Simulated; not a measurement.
Results of a calculation; reference values are marked as such.
Pd38+, configuration [He] 2s2 2p3 3p1 (not the ground configuration). Level of theory: scalar-relativistic Kohn-Sham, PBE, spin-polarised, spherical densities, finite nucleus; open shells are filled with parallel spins first (spin-orbit coupling, left out, can overturn this in heavy ions); Fermi nuclear charge, rms radius 4.5318 fm (a radial shooting solver on a logarithmic mesh with Libxc functionals).

Normalised radial functions P(r) = r R(r), r in bohr:

| r | 2s down | 2p up | 3p up |
|---|---|---|---|
| 0.002582 | 0.5586 | 0.0221 | 0.0125 |
| 0.003205 | 0.6639 | 0.0325 | 0.0184 |
| 0.003977 | 0.7830 | 0.0478 | 0.0270 |
| 0.004976 | 0.9194 | 0.0711 | 0.0401 |
| 0.006176 | 1.0597 | 0.1040 | 0.0587 |
| 0.007665 | 1.2017 | 0.1514 | 0.0854 |
| 0.009513 | 1.3338 | 0.2192 | 0.1235 |
| 0.01181 | 1.4391 | 0.3148 | 0.1771 |
| 0.01465 | 1.4936 | 0.4472 | 0.2509 |
| 0.01819 | 1.4665 | 0.6265 | 0.3502 |
| 0.02257 | 1.3221 | 0.8623 | 0.4790 |
| 0.02801 | 1.0248 | 1.1606 | 0.6387 |
| 0.03477 | 0.5493 | 1.5192 | 0.8236 |
| 0.04315 | -0.1043 | 1.9209 | 1.0160 |
| 0.05355 | -0.8932 | 2.3270 | 1.1806 |
| 0.067 | -1.7474 | 2.6839 | 1.2611 |
| 0.08315 | -2.4486 | 2.8795 | 1.1746 |
| 0.1032 | -2.8548 | 2.8464 | 0.8528 |
| 0.1281 | -2.8402 | 2.5433 | 0.2638 |
| 0.159 | -2.4036 | 2.0060 | -0.5320 |
| 0.1973 | -1.6990 | 1.3568 | -1.3513 |
| 0.2448 | -0.9734 | 0.7591 | -1.9241 |
| 0.3039 | -0.4333 | 0.3357 | -2.0240 |
| 0.3771 | -0.1418 | 0.1109 | -1.6343 |
| 0.4681 | -0.0318 | 0.0255 | -0.9984 |
| 0.5809 | -0.0045 | 0.0037 | -0.4427 |
| 0.721 | -0.0004 | 0.0003 | -0.1337 |
| 0.8948 | 0.0000 | 0.0000 | -0.0253 |

2s down: eigenvalue -5996.7 eV, 1 radial node at r = 0.0418 bohr, <r> = 0.133 bohr, 90 % of the charge inside 0.204 bohr. 2p up: eigenvalue -5761.7 eV, 0 radial nodes, <r> = 0.114 bohr, 90 % of the charge inside 0.185 bohr. 3p up: eigenvalue -2425.4 eV, 1 radial node at r = 0.138 bohr, <r> = 0.299 bohr, 90 % of the charge inside 0.442 bohr.

Cost: the calculation behind this took 0.13 s (wall time) on one thread (processor not recorded).
